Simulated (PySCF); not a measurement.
**Computed structure and properties of CeCl3(NH3)**

System: CeCl3(NH3) (singlet in the valence; each metal's 4f electrons, 1 of them, lie in its core potential, out of spins and levels); start: template (C3v). Method: PySCF 2.14.0, RKS PBE0, Ce lcecp-1-SVP with ECP47, Cl def2-SVP, N def2-SVP, H def2-SVP; non-relativistic Hamiltonian with scalar-relativistic core potentials where named; density fitting; no spin-orbit coupling.

Input of the relaxation:

```python
mol = gto.M(atom='''
Ce    -0.10794     0.10794    -0.10794
Cl     1.45316     1.66904     1.45316
Cl    -1.66904    -1.45316     1.45316
Cl     1.45316    -1.45316    -1.66904
N     -1.61334     1.61334    -1.61334
H     -2.22654     2.22654    -1.07634
H     -1.07634     2.22654    -2.22654
H     -2.22654     1.07634    -2.22654''',
    basis={'Ce': 'lcecp-1-SVP', 'Cl': 'def2-SVP', 'N': 'def2-SVP', 'H': 'def2-SVP'},
    ecp={'Ce': 'lcecp-1-SVP'},
    charge=0, spin=0)
mf = dft.RKS(mol, xc='PBE0')
mf.grids.atom_grid = (50, 194)  # f atoms: unpruned, at least (60, 302)
mf = mf.density_fit()  # fitting sets: Ce AutoAux, Cl def2-universal-JKFIT, N def2-universal-JKFIT, H def2-universal-JKFIT
mf.conv_tol = 1e-08; mf.max_cycle = 55
mf.kernel(dm0)  # dm0: converged density of the start geometry
# quasi-Newton relaxation in Cartesian coordinates to a largest gradient under 0.00045 Eh/bohr, steps kept in the point group
```

Run from Python with OMP_NUM_THREADS=2; the lines above give its settings. Where DIIS fails, smearing, a level shift and second-order steps follow.
It took 50 s on 2 threads of Intel(R) Xeon(R) 6975P-C (Granite Rapids), with other jobs on the host, from the converged density of the start.

Course of the relaxation:

| step | energy above end (eV) | largest force component within the symmetry (eV/Å) |
| --- | --- | --- |
| 0 | 0.3715 | 1.107 |
| 1 | 0.1841 | 0.666 |
| 2 | 0.0977 | 0.178 |
| 3 | 0.0767 | 0.164 |
| 4 | 0.0279 | 0.096 |
| 5 | 0.0192 | 0.085 |
| 6 | 0.0094 | 0.117 |
| 7 | 0.0046 | 0.117 |
| 8 | 0.0015 | 0.072 |
| 9 | 0.0005 | 0.033 |
| 10 | 0.0001 | 0.010 |
| 11 | 0.0000 | 0.002 |

Relaxed geometry (C3v):

```xyz
8

Ce    0.0554   -0.0554    0.0554
Cl    1.1983    1.9931    1.1983
Cl   -1.9931   -1.1983    1.1983
Cl    1.1983   -1.1983   -1.9931
N    -1.4495    1.4495   -1.4495
H    -2.0602    2.0602   -0.9023
H    -0.9023    2.0602   -2.0602
H    -2.0602    0.9023   -2.0602
```

```csv
contact,Å
Ce1–Cl2 (Cl),2.609
Ce1–Cl3 (Cl),2.609
Ce1–Cl4 (Cl),2.609
Ce1–N5 (NH3),2.607
```

On the finer grid (75, 302):

```json
{"HOMO": "-8.35 eV", "LUMO": "-1.23 eV", "Dipole about the centre of mass": "4.81 D", "Set of Mulliken populations of Ce1 outside the core potential": "s 2.22, p 6.37, d 1.45, f 0.06", "D3(BJ) dispersion energy (not in the energies)": "-0.211 eV"}
```

```tsv
atom	Mulliken (e)	Löwdin (e)	spin (e)
Ce1	0.90	0.03	0.00
Cl2	-0.38	-0.11	0.00
Cl3	-0.38	-0.11	0.00
Cl4	-0.38	-0.11	0.00
N5	-0.32	-0.03	0.00
H6	0.18	0.11	0.00
H7	0.18	0.11	0.00
H8	0.18	0.11	0.00
```

The 4f levels lie in the core potential and are missing. Their spin isn't counted.

On the grid (50, 194), as all that follows. Harmonic modes: a minimum within the noise of the softest modes; lowest 50 cm⁻¹ (negative: unstable), highest 3608 cm⁻¹, zero-point energy 1.111 eV.

Taking off one Cl (charge -1, singlet; the rest: singlet) in vacuum, both parts rigid, costs 8.60 eV; the small basis without counterpoise inflates it. Most of it is the attraction of opposite charges; other ways to part are cheaper, and one spin state was tried for the rest.

Rigid scan of Cl along the line from its metal:

(distance to Cl2 (Å), energy (eV)): (2.31, 0.693), (2.41, 0.271), (2.51, 0.060), (2.61, 0.000), (2.71, 0.047), (2.81, 0.169), (3.01, 0.544), (3.31, 1.238), (3.71, 2.150), (4.21, 3.097)

Taking off one NH3 (charge 0, singlet; the rest: singlet) in vacuum, both parts rigid, costs 1.61 eV; the small basis without counterpoise inflates it.

Rigid scan of NH3 along the line from its metal:

| distance to N5 (Å) | energy (eV) |
| --- | --- |
| 2.31 | 0.346 |
| 2.41 | 0.134 |
| 2.51 | 0.029 |
| 2.61 | 0.000 |
| 2.71 | 0.022 |
| 2.81 | 0.077 |
| 3.01 | 0.239 |
| 3.31 | 0.513 |
| 3.71 | 0.827 |
| 4.21 | 1.099 |

One start shape was tried, so this needn't be the lowest isomer.

An lcecp potential fixes the number of 4f electrons, so in runs with it no electron can move into or out of that shell.
